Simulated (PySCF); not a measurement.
Isomers of C2H8O3Si2. The calculation used TDDFT B3LYP/def2-SVPD, vertical, gas phase, core orbitals frozen in the response in PySCF 2.14.0, density-fitted response routines. Geometries: GFN2-xTB; one conformer of each isolated species. Triplets are in the Tamm–Dancoff approximation. 'Strongest' means the level of largest summed f among the lowest 8 singlets; it needn't be the same kind of state in each.

Question: Rank by computed HOMO–LUMO gap, lowest first.
A. `CC1O[SiH2]O[SiH2]O1`
B. `C[Si@H]1OCO[SiH2]O1`
C. `O=CCO[SiH2]O[SiH3]`
D. `O[Si@@H]1COC[SiH2]O1`
E. `O=C([SiH3])OCO[SiH3]`

Answer: C (6.01 eV), D (6.32 eV), E (6.54 eV), A (7.65 eV), B (7.82 eV).

| SMILES | gap (eV) | f (strongest) | first f ≥ 0.01 (nm) | strongest (eV) | f (S1) | S1 mainly |
| --- | --- | --- | --- | --- | --- | --- |
| O=CCO[SiH2]O[SiH3] | 6.01 | 0.02 | 184 | 6.73 | 0.000 | H→L (83%) |
| O[Si@@H]1COC[SiH2]O1 | 6.32 | 0.04 | 210 | 6.67 | 0.004 | H→L (95%) |
| O=C([SiH3])OCO[SiH3] | 6.54 | 0.07 | 171 | 7.45 | 0.003 | H→L (94%) |
| CC1O[SiH2]O[SiH2]O1 | 7.65 | 0.04 | 185 | 7.97 | 0.021 | H→L (98%) |
| C[Si@H]1OCO[SiH2]O1 | 7.82 | 0.05 | 181 | 7.57 | 0.023 | H→L (96%) |

H and L stand for HOMO and LUMO.

- `O=CCO[SiH2]O[SiH3]`: Löwdin shares by element: HOMO oxygen 41% or more, silicon 12% or more, hydrogen 10% or more (atoms not listed hold the other 37%); LUMO carbon 51%, oxygen 35% or more, hydrogen 6% or more.
- `O[Si@@H]1COC[SiH2]O1`: Löwdin shares by element: HOMO oxygen 42% or more, carbon 24%, silicon 8% or more (atoms not listed hold the other 26%); LUMO silicon 36%, oxygen 10% or more, hydrogen 8% or more (atoms not listed hold the other 45%).
- `O=C([SiH3])OCO[SiH3]`: Löwdin shares by element: HOMO oxygen 55% or more, carbon 13% or more, silicon 11% or more (atoms not listed hold the other 21%); LUMO oxygen 39% or more, carbon 35% or more, silicon 14% or more.
- `CC1O[SiH2]O[SiH2]O1`: Löwdin shares by element: HOMO oxygen 39% or more, carbon 11% or more, hydrogen 8% or more (atoms not listed hold the other 41%); LUMO silicon 48%, oxygen 9% or more, hydrogen 7% or more (atoms not listed hold the other 37%).
- `C[Si@H]1OCO[SiH2]O1`: Löwdin shares by element: HOMO oxygen 39% or more, carbon 11% or more, hydrogen 8% or more (atoms not listed hold the other 43%); LUMO silicon 43%, hydrogen 16% or more (atoms not listed hold the other 41%).

Timing: 5 timed runs behind this (TDDFT B3LYP/def2-SVPD; inputs of 15 atoms) took 42 to 94 s of wall time each (median 80 s), on one thread of Arm Neoverse N1 or Arm Neoverse V1. The hosts were shared, so the times are rough.
